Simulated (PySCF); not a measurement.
In(NHMe2)F3, C₂H₇F₃InN.
Geometry (PBE0-D3(BJ)/def2-SVP, Å), atoms numbered from 1 in this order:
```xyz
14
C2H7F3InN angstrom
In     0.2791    0.4940   -1.8351
N      0.1707    0.3162    0.4271
C      0.9103   -0.8916    0.8121
C     -1.2480    0.2819    0.8004
H      0.6142    1.1352    0.8451
H      1.9609   -0.7828    0.5099
H      0.4807   -1.7468    0.2709
H      0.8493   -1.0788    1.8970
H     -1.3812    0.1401    1.8856
H     -1.7260    1.2199    0.4858
H     -1.7262   -0.5481    0.2609
F      2.2203    0.4694   -2.0957
F     -0.7328    2.1459   -2.1223
F     -0.6907   -1.1982   -2.0985
```

Level of theory: PBE0-D3(BJ)/def2-SVP geometry optimisation, gas phase, def2 core potentials past Kr in PySCF 2.14.0.

Masses are those of the commonest isotopes; rigid-rotor values at the optimised geometry. 

(1) What are A, B and C (MHz)?

(2) What kind of rotor is it?

(3) What does the inertial defect say?

(4) Where do the levels up to J = 5 lie, in MHz?

(5) Predict some low-J microwave lines.

Answers

(1) Ia = 264.14, Ib = 385.20, Ic = 443.22 u·Å²; 505379 MHz·u·Å²/I gives A = 1913, B = 1312, C = 1140 MHz.

(2) An asymmetric top; Ray's κ = -0.556.

(3) Not planar: Δ = Ic − Ia − Ib = -206.12 u·Å². For a rigid frame Δ = −2 Σ m c², so Σ m c² = 103.06 u·Å² lies off the ab plane: 5.68 from hydrogen and 97.38 from heavier atoms. The atom farthest from that plane is 1.94 Å away.

(4) Above 0(0,0):
J = 1: 1(0,1) 2452, 1(1,1) 3054, 1(1,0) 3225
J = 2: 2(0,2) 7325, 2(1,2) 7786, 2(1,1) 8302, 2(2,1) 10105, 2(2,0) 10137
J = 3: 3(0,3) 14561, 3(1,3) 14867, 3(1,2) 15894, 3(2,2) 17462, 3(2,1) 17615, 3(3,1) 20916, 3(3,0) 20920
J = 4: 4(0,4) 24101, 4(1,4) 24279, 4(1,3) 25970, 4(2,3) 27246, 4(2,2) 27667, 4(3,2) 30779, 4(3,1) 30805, 4(4,1) 35542, 4(4,0) 35542
J = 5: 5(0,5) 35912, 5(1,5) 36004, 5(1,4) 38481, 5(2,4) 39437, 5(2,3) 40305, 5(3,3) 43116, 5(3,2) 43215, 5(4,2) 47874, 5(4,1) 47877, 5(5,1) 53993, 5(5,0) 53993

(5) The dipole components are |μa| = 5.74 D, |μb| = 0.02 D, |μc| = 1.95 D. The squared components, which scale the intensities, stand as 1.00 : 0.00 : 0.11 (a : b : c). Some lines, for components of 0.1 D or more:

```csv
type,branch,"J(Ka,Kc)",MHz,lower level (cm⁻¹)
c,Q,"2(1,2) ← 2(0,2)",461,0.244
a,Q,"2(1,1) ← 2(1,2)",515,0.260
c,Q,"1(1,1) ← 1(0,1)",601,0.082
c,Q,"2(2,1) ← 2(1,1)",1804,0.277
a,R,"1(0,1) ← 0(0,0)",2452,0.000
c,R,"1(1,0) ← 0(0,0)",3225,0.000
a,R,"2(1,2) ← 1(1,1)",4733,0.102
a,R,"2(0,2) ← 1(0,1)",4873,0.082
a,R,"2(1,1) ← 1(1,0)",5076,0.108
c,R,"2(1,1) ← 1(0,1)",5849,0.082
c,R,"2(2,0) ← 1(1,0)",6912,0.108
c,R,"2(2,1) ← 1(1,1)",7052,0.102
```

No PBE0-D3(BJ)/def2-SVP frequencies stand behind this structure, so it isn't proved a minimum. These are rigid-rotor constants of the computed structure; measured ground-state constants (B0) also hold zero-point vibration. A rigid rotor knows nothing of internal rotation, which can split or shift real lines. Quadrupole hyperfine structure (14N) is left out.

Hardware: one thread of an Arm Neoverse V2, shared host. Cost: 3.5 min wall, 0.57 GiB resident at most. This is the geometry optimisation.
